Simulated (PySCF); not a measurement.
C$_{5}$H$_{5}$In, singlet, geometry from GFN2-xTB (such geometries of metal compounds can be far from the true shape) (all electrons, no relativity); SA2-CASSCF(4,5)/STO-3G (PySCF).

Here is a job for PySCF.
```python
from pyscf import gto, scf, mcscf
import numpy

mol = gto.Mole()
mol.atom = '''
    In    0.684730    0.069084   -0.690109
    C    -0.473390   -1.128932    1.322078
    C    -1.472174   -0.979509    0.346037
    C    -1.745988    0.391442    0.211597
    C    -0.916430    1.089312    1.104549
    C    -0.129921    0.149670    1.790864
    H    -0.124106   -2.066287    1.730164
    H    -2.021373   -1.782446   -0.123899
    H    -2.541503    0.821778   -0.379279
    H    -0.965695    2.147436    1.316952
    H     0.528339    0.362514    2.620659
'''
mol.basis = 'sto-3g'
mol.charge = 0
mol.spin = 0
mol.verbose = 4
mol.build()

mf = scf.RHF(mol)
mf.kernel()
mc = mcscf.CASSCF(mf, 5, 4)
mc.fix_spin_(ss=0.0)
mc = mc.state_average_([0.5, 0.5])
mc.kernel()
```

The log (banner, timings and long lists left out):

```
PySCF version 2.14.0

[INPUT] verbose = 4
[INPUT] num. atoms = 11
[INPUT] num. electrons = 84
[INPUT] charge = 0
[INPUT] spin (= nelec alpha-beta = 2S) = 0
[INPUT] symmetry False subgroup None
[INPUT] Mole.unit = angstrom
[INPUT] Symbol           X                Y                Z      unit          X                Y                Z       unit  Magmom
[INPUT]  1 In     0.684730000000   0.069084000000  -0.690109000000 AA    1.293952169273   0.130549839589  -1.304117006097 Bohr   0.0
[INPUT]  2 C     -0.473390000000  -1.128932000000   1.322078000000 AA   -0.894577450108  -2.133372293257   2.498365335313 Bohr   0.0
[INPUT]  3 C     -1.472174000000  -0.979509000000   0.346037000000 AA   -2.782005667705  -1.851003746547   0.653915158966 Bohr   0.0
[INPUT]  4 C     -1.745988000000   0.391442000000   0.211597000000 AA   -3.299439136777   0.739718173652   0.399860378780 Bohr   0.0
[INPUT]  5 C     -0.916430000000   1.089312000000   1.104549000000 AA   -1.731801712335   2.058501344202   2.087295101162 Bohr   0.0
[INPUT]  6 C     -0.129921000000   0.149670000000   1.790864000000 AA   -0.245515107830   0.282835309064   3.384242486343 Bohr   0.0
[INPUT]  7 H     -0.124106000000  -2.066287000000   1.730164000000 AA   -0.234526350415  -3.904716524749   3.269536110582 Bohr   0.0
[INPUT]  8 H     -2.021373000000  -1.782446000000  -0.123899000000 AA   -3.819841365590  -3.368334771826  -0.234135177107 Bohr   0.0
[INPUT]  9 H     -2.541503000000   0.821778000000  -0.379279000000 AA   -4.802744614760   1.552935355193  -0.716733434799 Bohr   0.0
[INPUT] 10 H     -0.965695000000   2.147436000000   1.316952000000 AA   -1.824899069862   4.058065910031   2.488678599198 Bohr   0.0
[INPUT] 11 H      0.528339000000   0.362514000000   2.620659000000 AA    0.998416010927   0.685052176321   4.952327775877 Bohr   0.0

nuclear repulsion = 486.656506981621
number of shells = 31
number of NR pGTOs = 171
number of NR cGTOs = 57
basis = sto-3g
ecp = {}

******** <class 'pyscf.scf.hf.RHF'> ********
method = RHF
initial guess = minao
damping factor = 0
level_shift factor = 0
DIIS = <class 'pyscf.scf.diis.CDIIS'>
diis_start_cycle = 1
diis_space = 8
diis_damp = 0
SCF conv_tol = 1e-09
SCF conv_tol_grad = None
SCF max_cycles = 50
direct_scf = True
direct_scf_tol = 1e-13
Set gradient conv threshold to 3.16228e-05
Initial guess from minao.
init E= -5859.21605345083
  HOMO = -0.396255064788123  LUMO = -0.163385494747943  gap/eV = 6.33670
cycle= 1 E= -5872.56614127103  delta_E= -13.4  |g|= 0.591  |ddm|= 4.51
  HOMO = -0.0697424023783921  LUMO = 0.312527759163866  gap/eV = 10.40210
cycle= 2 E= -5872.74890947645  delta_E= -0.183  |g|= 0.179  |ddm|= 1.28
  HOMO = -0.167858438181644  LUMO = 0.274007982116946  gap/eV = 12.02380
cycle= 3 E= -5872.76158653028  delta_E= -0.0127  |g|= 0.0324  |ddm|= 0.345
  HOMO = -0.178027604895809  LUMO = 0.263195523501442  gap/eV = 12.00629
cycle= 4 E= -5872.76236767545  delta_E= -0.000781  |g|= 0.00611  |ddm|= 0.0804
  HOMO = -0.17732003484273  LUMO = 0.263661876317663  gap/eV = 11.99973
cycle= 5 E= -5872.76240605391  delta_E= -3.84e-05  |g|= 0.00101  |ddm|= 0.0228
  HOMO = -0.177383080818608  LUMO = 0.26362609809326  gap/eV = 12.00047
cycle= 6 E= -5872.7624071211  delta_E= -1.07e-06  |g|= 0.000138  |ddm|= 0.004
  HOMO = -0.177392651683407  LUMO = 0.26361759491034  gap/eV = 12.00050
cycle= 7 E= -5872.76240714149  delta_E= -2.04e-08  |g|= 3.26e-05  |ddm|= 0.000533
  HOMO = -0.177393559794985  LUMO = 0.263616520585434  gap/eV = 12.00050
cycle= 8 E= -5872.76240714275  delta_E= -1.26e-09  |g|= 3.82e-06  |ddm|= 0.000146
  HOMO = -0.177393416463818  LUMO = 0.263616800566188  gap/eV = 12.00050
cycle= 9 E= -5872.7624071428  delta_E= -5.37e-11  |g|= 5.31e-07  |ddm|= 1.52e-05
  HOMO = -0.177393328695406  LUMO = 0.263616806516004  gap/eV = 12.00050
Extra cycle  E= -5872.76240714281  delta_E= -9.09e-13  |g|= 2.3e-07  |ddm|= 1.33e-06
converged SCF energy = -5872.76240714281

******** <class 'pyscf.mcscf.addons.StateAverageCASSCF'> ********
CAS (2e+2e, 5o), ncore = 40, nvir = 12
max_cycle_macro = 50
max_cycle_micro = 4
conv_tol = 1e-07
conv_tol_grad = None
orbital rotation max_stepsize = 0.02
orbital rotation threshold for CI restart = 0.01
augmented hessian ah_max_cycle = 30
augmented hessian ah_conv_tol = 1e-12
augmented hessian ah_linear dependence = 1e-14
augmented hessian ah_level shift = 1e-08
augmented hessian ah_start_tol = 2.5
augmented hessian ah_start_cycle = 3
augmented hessian ah_grad_trust_region = 3
kf_trust_region = 3
kf_interval = 4
ci_response_space = 4
ci_grad_trust_region = 3
with_dep4 0
natorb = False
canonicalization = True
sorting_mo_energy = False
ao2mo_level = 2
internal_rotation = False
******** <class 'pyscf.mcscf.addons.StateAverageSpinPenaltyFCISolver'> ********
max. cycles = 50
conv_tol = 1e-08
davidson only = True
linear dependence = 1e-12
level shift = 0.001
max iter space = 12
nroots = 2
pspace_size = 400
spin = None
State-average over 2 states with weights [0.5, 0.5]
CASCI E = -5872.64917146881  S^2 = 0.0000000
Set conv_tol_grad to 0.000316228
macro iter   1 ( 21 JK    4 micro), CASSCF E = -5872.65419369347  dE = -5.02222466e-03  S^2 = 0.0000000
               |grad[o]|=0.0336  |ddm|=0.0349  |maxRot[o]|=0.314
macro iter   2 ( 21 JK    4 micro), CASSCF E = -5872.65835053527  dE = -4.15684180e-03  S^2 = 0.0000000
               |grad[o]|=0.0249  |ddm|=0.0186  |maxRot[o]|=0.249
macro iter   3 ( 21 JK    4 micro), CASSCF E = -5872.66024071824  dE = -1.89018296e-03  S^2 = 0.0000000
               |grad[o]|=0.0105  |ddm|=0.029  |maxRot[o]|=0.312
macro iter   4 ( 20 JK    4 micro), CASSCF E = -5872.66101649444  dE = -7.75776203e-04  S^2 = 0.0000000
               |grad[o]|=0.00361  |ddm|=0.0226  |maxRot[o]|=0.286
macro iter   5 ( 18 JK    4 micro), CASSCF E = -5872.66132714874  dE = -3.10654304e-04  S^2 = 0.0000000
               |grad[o]|=0.00148  |ddm|=0.0228  |maxRot[o]|=0.256
macro iter   6 ( 15 JK    4 micro), CASSCF E = -5872.66141688528  dE = -8.97365371e-05  S^2 = 0.0000000
               |grad[o]|=0.00125  |ddm|=0.0092  |maxRot[o]|=0.183
macro iter   7 (  9 JK    2 micro), CASSCF E = -5872.66142172156  dE = -4.83627900e-06  S^2 = 0.0000000
               |grad[o]|=0.000436  |ddm|=0.000503  |maxRot[o]|=0.0406
macro iter   8 (  3 JK    1 micro), CASSCF E = -5872.66142174731  dE = -2.57468855e-08  S^2 = 0.0000000
               |grad[o]|=5.15e-05  |ddm|=7.28e-05  |maxRot[o]|=0.00123
1-step CASSCF converged in   8 macro (128 JK  27 micro) steps
CASSCF canonicalization
Density matrix diagonal elements [1.93112277 1.47979633 0.32621835 0.20308173 0.05978083]
CASSCF energy = -5872.66142174731
CASCI E = -5872.66142174731  E(CI) = -2.33393622961376  S^2 = 0.0000000
CASCI state-averaged energy = -5872.66142174731
CASCI energy for each state
  State 0 weight 0.5  E = -5872.79400439632 S^2 = 0.0000000
  State 1 weight 0.5  E = -5872.52883909829 S^2 = 0.0000000
```
